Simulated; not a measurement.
`BC(=O)N=C` + H₂O → `BC(=O)O` + `C=N` at 600 K and 1 bar (formal hydrolysis of a C–N bond).

Program: an electronic-structure code. Geometries: PBE0-D4/def2-TZVP. ΔE: electronic, gas phase. CBS: MP2 limit from def2 TZ/QZ plus the TZ coupled-cluster correction, frozen cores. This one scheme is used for every species. Each species was taken in one conformer, which may not be the lowest. Close contacts that the SMILES don't draw, and that count in the energies: O···B 1.66 Å in `BC(=O)N=C`.

```
    species  CCSD(T)/CBS energy (Eh)  H − E (kJ/mol)  S (J/(mol·K))
`BC(=O)N=C`               -233.10780           211.1          377.9
        H₂O                -76.37941            76.8          212.8
  `BC(=O)O`               -214.97533           158.2          346.0
      `C=N`                -94.52360           129.6          259.4
```

H − E and S are ideal-gas, rigid-rotor, harmonic terms from PBE0-D4/def2-TZVP, for one conformer and one mirror image of each species. 1 Eh = 2625.50 kJ/mol, R = 8.31446 J/(mol·K).

Problem. By hand: ΔE, ΔH, ΔS and ΔG.

Solution. ΔE = (-214.97533) + (-94.52360) − (-233.10780) − (-76.37941) = -0.01172 Eh = -30.8 kJ/mol. Δ(H − E) = 158.2 + 129.6 − 211.1 − 76.8 = -0.1, so ΔH = -30.9 kJ/mol. ΔS = 346.0 + 259.4 − 377.9 − 212.8 = 14.7 J/(mol·K). ΔG = -30.9 − 600 × (14.7)/1000 = -39.7 kJ/mol.

Problem. By hand: the equilibrium constant, and the temperature at which ΔG would vanish if ΔH and ΔS stayed fixed.

Solution. log₁₀ K = −ΔG/(RT ln 10) = 3.5. ΔH and −TΔS have one sign here, so there is no such temperature.

The number of gas molecules stays the same, so ΔS is small and ΔH decides. A doubt of 5 kJ/mol in ΔE shifts log₁₀ K by 0.4 here. Other conformers and mirror images would add mixing entropy, several J/(mol·K) or more a flexible species. These are equilibria of isolated gas molecules and say nothing of rates. Largest T1 diagnostic: 0.019 (customary marks: 0.02 for closed shells, 0.045 for open ones).

Wall-clock times of runs on species here (3 to 9 atoms): PBE0-D4/def2-TZVP relaxation (4 runs), 0.8 to 45 s each; PBE0-D4/def2-TZVP vibrational analysis (4 runs), 0.8 s to 1.9 min each. They ran on 2 threads of Arm Neoverse V1 or Arm Neoverse V2 (where recorded). Some hosts were shared with other jobs. The program was a development build.
